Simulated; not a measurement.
Coulomb parameter of the 6d shell of the hassium ion Hs3+ in the model configuration [Rn] 5f14 6d3 7s1 7p1, as a second difference U = [E(n + 0.25) + E(n - 0.25) - 2 E(n)] / (0.25)^2 with all orbitals relaxed. "Bare": the charge of the atom changes with n. "Screened": the 7p shell takes up the change at fixed total charge, which measures U(6d,6d) + U(7p,7p) - 2 U(6d,7p). All-electron calculation, scalar-relativistic Kohn-Sham, BLYP, spin-unpolarised, spherical densities, finite nucleus; Fermi nuclear charge, rms radius 5.97 fm (estimated from 0.836 A^(1/3) + 0.57 fm). Program: a radial shooting solver on a logarithmic mesh with Libxc functionals.

| case | configuration | E - E(n) (eV) |
|---|---|---|
| start | [Rn] 5f14 6d3 7s1 7p1 | 0.000 |
| bare +0.25 | [Rn] 5f14 6d3.25 7s1 7p1 | -8.878 |
| bare -0.25 | [Rn] 5f14 6d2.75 7s1 7p1 | 9.600 |
| screened +0.25 | [Rn] 5f14 6d3.25 7s1 7p0.75 | -3.308 |
| screened -0.25 | [Rn] 5f14 6d2.75 7s1 7p1.25 | 3.410 |

U(bare) = 11.562 eV, U(screened by 7p) = 1.633 eV, against the Slater integral F0(6d,6d) = 13.881 eV with frozen orbitals.

Time and hardware: 5 timed runs behind this took 0.26 to 0.27 s of wall time each (median 0.26 s), on one thread (processor not recorded).
